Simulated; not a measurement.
Reactions of `Oc1cccc(O)c1`.

Calculated with an electronic-structure code (gas phase, PBE0-D4/def2-TZVP geometries, no zero-point term in ΔE). CCSD(T)/CBS adds triple-zeta CCSD(T) − MP2 to the extrapolated MP2 energy (def2 sets, frozen cores). This one scheme is used for every species, atoms too. Functionals use def2-TZVPP. No spin–orbit coupling; open shells (•) take unrestricted orbitals. Spin–orbit coupling would lower the free atoms: a little for C, O. Each species was taken in one conformer, which may not be the lowest.

| reaction | ωB97M-V (kJ/mol) | HF/CBS(def2) (kJ/mol) | PBE0-D4 (kJ/mol) |
| --- | --- | --- | --- |
| `Oc1cccc(O)c1` → `Oc1ccc(O)cc1` | 11 | 14 | 10 |
| `Oc1cccc(O)c1` + H₂ → `Oc1ccccc1` + H₂O | -73 | -91 | -72 |
| `Oc1cccc(O)c1` → `Oc1ccccc1O` | 1 | 6 | 1 |
| `Oc1cccc(O)c1` → 6 C• + 6 H• + 2 O• | 6615 | 4709 | 6696 |
| `Oc1cccc(O)c1` + NH₃ → `Nc1cccc(O)c1` + H₂O | -12 | -10 | -16 |

(1) Give the CCSD(T)/CBS values in the same order. (Estimate.)

Largest T1 diagnostic: 0.012, for `Oc1cccc(O)c1`.

## Answers

(1) The program gave: 9, -84, -2, 6575, -17 kJ/mol.

Wall times of runs on species here: PBE0-D4/def2-TZVP vibrational analysis (8 runs), 0.15 s to 3.2 min each. They ran on 2 threads of AMD EPYC 7R13 (where recorded), plus one NVIDIA H100 GPU for 5 of the runs. Some shared hosts and GPUs; development build.
